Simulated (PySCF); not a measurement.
## Deuteron quadrupole couplings in `CC[P@](C)(=O)COC`

C₅H₁₃O₂P.
Cartesian coordinates in Å at the GFN2-xTB level; atoms count from 1:
```xyz
21
C5H13O2P angstrom
C     -1.7931    0.6598    1.6250
C     -1.3735    0.9047    0.1841
P     -0.9276   -0.6929   -0.6117
C     -0.4865   -0.2805   -2.3397
O     -1.9343   -1.7551   -0.4757
C      0.6807   -1.1796    0.1557
O      1.5890   -0.1155    0.0636
C      2.8418   -0.4182    0.6261
H     -2.2196    1.5586    2.0663
H     -0.9395    0.3539    2.2262
H     -2.5367   -0.1346    1.6575
H     -2.2063    1.3174   -0.3915
H     -0.5269    1.5868    0.1206
H     -1.3750    0.0977   -2.8418
H     -0.1713   -1.1992   -2.8317
H      0.3097    0.4558   -2.3743
H      1.0452   -2.0766   -0.3721
H      0.4919   -1.4716    1.2013
H      3.4662    0.4637    0.4956
H      3.3061   -1.2743    0.1214
H      2.7507   -0.6486    1.6948
```

Level: PBE0/pcSseg-1 (PySCF, non-relativistic); Q(2H) = 0.00286 b; rigid geometry, the same for H and D, with no vibrational averaging.

Question: Rank these positions by the coupling χzz of a deuteron there, largest first.
A. H17 (methylene hydrogen)
B. H16 (methyl hydrogen)
C. H21 (methyl hydrogen)
D. H12 (methylene hydrogen)

Answer: B (215 kHz), D (204 kHz), C (194 kHz), A (189 kHz).

Tabulate Vzz, the asymmetry η and χzz = 234.96 MHz × Q × Vzz for every hydrogen position.

```csv
atom,bonded to,bond length (Å),Vzz (au),η,χzz (kHz)
H9,C1,1.088,0.3150,0.02,212
H10,C1,1.088,0.3144,0.03,211
H11,C1,1.089,0.3052,0.02,205
H12,C2,1.093,0.3039,0.03,204
H13,C2,1.089,0.3093,0.03,208
H14,C4,1.088,0.3157,0.01,212
H15,C4,1.089,0.3144,0.02,211
H16,C4,1.085,0.3198,0.01,215
H17,C6,1.103,0.2805,0.07,189
H18,C6,1.102,0.2817,0.07,189
H19,C8,1.088,0.3061,0.07,206
H20,C8,1.097,0.2892,0.08,194
H21,C8,1.097,0.2890,0.08,194
```

How does χzz go with the bond length over the 13 C–H bonds?

A straight-line fit has a slope of -15.4 kHz for each 0.01 Å, with a correlation coefficient of -0.97, over lengths from 1.085 to 1.103 Å. The longer bonds have the smaller couplings here.

One conformer (not necessarily the lowest) at the GFN2-xTB geometry, without solvent, vibrations or thermal averaging. GFN2-xTB bond lengths can be off by several hundredths of an ångström, more for odd bonds, and the gradients follow them. The small basis limits the accuracy of the gradients.

Cost: the PBE0/pcSseg-1 NMR shielding run behind this (21 atoms in its input) took 99 s of wall time on one thread (processor not recorded).
